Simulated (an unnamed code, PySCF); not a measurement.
Process, species as SMILES: C[Si](C)(N)N -> C[Si](N)N + [CH3] (CH3) (the C-Si bond at the site shown breaks; other sites are not compared here)
Structures are relaxed separately at B3LYP-D3(BJ)/def2-TZVP in the unnamed code, one conformer each, not searched for the lowest. Frequencies are from the unnamed code or PySCF.
Geometry of the first species:
```
Si
N 1 1.7232
H 2 1.0068 1 121.33
H 2 1.0076 3 111.68 1 -153.03
N 1 1.7232 2 105.70 3 155.70
H 5 1.0068 1 121.33 2 155.70
H 5 1.0076 6 111.68 1 -153.03
C 1 1.8761 2 105.35 3 32.35
H 8 1.0921 1 111.16 2 59.74
H 8 1.0924 9 107.87 1 -121.53
H 8 1.0937 9 107.89 10 -115.76
C 1 1.8761 2 116.01 3 -88.00
H 12 1.0921 1 111.16 2 -56.77
H 12 1.0924 13 107.87 1 -121.53
H 12 1.0937 13 107.89 14 -115.76
```
Charge 0, spin multiplicity 1.

Quantity: bond dissociation energy (0 K, with B3LYP-D3(BJ) harmonic zero-point energies), in kJ/mol. Cores are frozen in the correlated levels unless marked. UHF or UKS for open shells. Spin-orbit coupling is left out. No relativistic terms. CBS(X,Y): correlation extrapolated as X^-3; Hartree-Fock from the larger set. The bracket is a focal-point correction in the basis named.

```tsv
level	program	bond dissociation energy (kJ/mol)
HF/aug-cc-pV(T+d)Z	unnamed code	271.1
BLYP-D3(BJ)/def2-TZVPD	unnamed code + dftd3	348.8
PBE0/def2-QZVPP	unnamed code	361.2
B2PLYP/def2-TZVPD	unnamed code	363.5
RI-MP2/aug-cc-pV(T+d)Z	unnamed code	390.8
RI-MP2/CBS(cc-pV(T+d)Z,cc-pV(Q+d)Z)+[CCSD(T)-MP2]/cc-pV(T+d)Z	unnamed code	388.5
CCSD(T)/CBS(cc-pV(T+d)Z,cc-pV(Q+d)Z)	unnamed code	387.8
```
